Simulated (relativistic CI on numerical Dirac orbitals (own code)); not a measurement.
# Sensitivity of the levels of Th57+ to α and to the nuclear radius

Computed by Dirac-Coulomb-Breit CI, KLI orbitals optimised for each configuration, derivatives by finite differences, unscaled Slater integrals, QED left out (own radial code, finite nucleus).

Configuration list (outside the closed core [Ar] 3d10): 4s²4p³, 4s4p⁴, 4s²4p²4d, 4p⁵, 4s²4p4d², 4s²4p²4f, 4s4p³4d, 4s²4p4f². Levels of other configurations are missing.

With x = (α/α₀)² − 1 an excitation energy changes as ω = ω₀ + qx; K = 2q/ω₀ is the relative enhancement. Terms are leading LS components, so labels can repeat. The field-shift factor is F = δν/δ⟨r²⟩ for the transition from the lowest level.

Lowest level 4s²4p³ ²P°3/2.

```tsv
Level	ω₀ (cm⁻¹)	q (cm⁻¹)	K	F (GHz/fm²)
4s²4p²4d ²D3/2	1742606	103400	0.119	52
4s²4p³ ⁴S°3/2	2141973	3.013e+06	2.81	-1260
4s²4p³ ²D°5/2	2200131	3.008e+06	2.73	-1260
4s²4p³ ²P°1/2	2275461	3.014e+06	2.65	-1260
4s²4p²4d ²D5/2	2281301	605000	0.53	30.4
4s4p⁴ ⁴P5/2	3338438	3.297e+06	1.98	-11100
4s4p⁴ ²S1/2	3512781	3.313e+06	1.89	-10900
4s4p⁴ ²P3/2	3530253	3.292e+06	1.87	-10300
4s²4p²4d ⁴F5/2	3876796	3.111e+06	1.6	-1190
4s²4p²4d ⁴D1/2	3885779	3.116e+06	1.6	-1210
4s²4p²4d ⁴F3/2	3887409	3.121e+06	1.61	-1360
4s²4p²4d ²G7/2	3938590	3.111e+06	1.58	-1170
4s²4p²4d ²D5/2	4111313	3.122e+06	1.52	-1330
4s²4p²4d ²D3/2	4140212	3.148e+06	1.52	-2140
4s²4p²4d ²P1/2	4145917	3.141e+06	1.52	-1660
4s²4p²4f ²F°5/2	4161998	627100	0.301	5.93
4s²4p²4f ²F°7/2	4322075	754100	0.349	63.1
4s²4p²4d ⁴D7/2	4327433	3.586e+06	1.66	-1140
4s²4p²4d ²G9/2	4397107	3.584e+06	1.63	-1140
4s²4p²4d ²P3/2	4407878	3.625e+06	1.64	-1360
4s²4p³ ²P°3/2	4427936	6.028e+06	2.72	-2580
4s²4p²4d ²F5/2	4428826	3.619e+06	1.63	-1270
4s²4p²4d ²D5/2	4552244	3.581e+06	1.57	-1350
```

At this charge energies of transitions that change n are usually good to better than 1 %, and those within a shell (Δn = 0) to a few per cent.
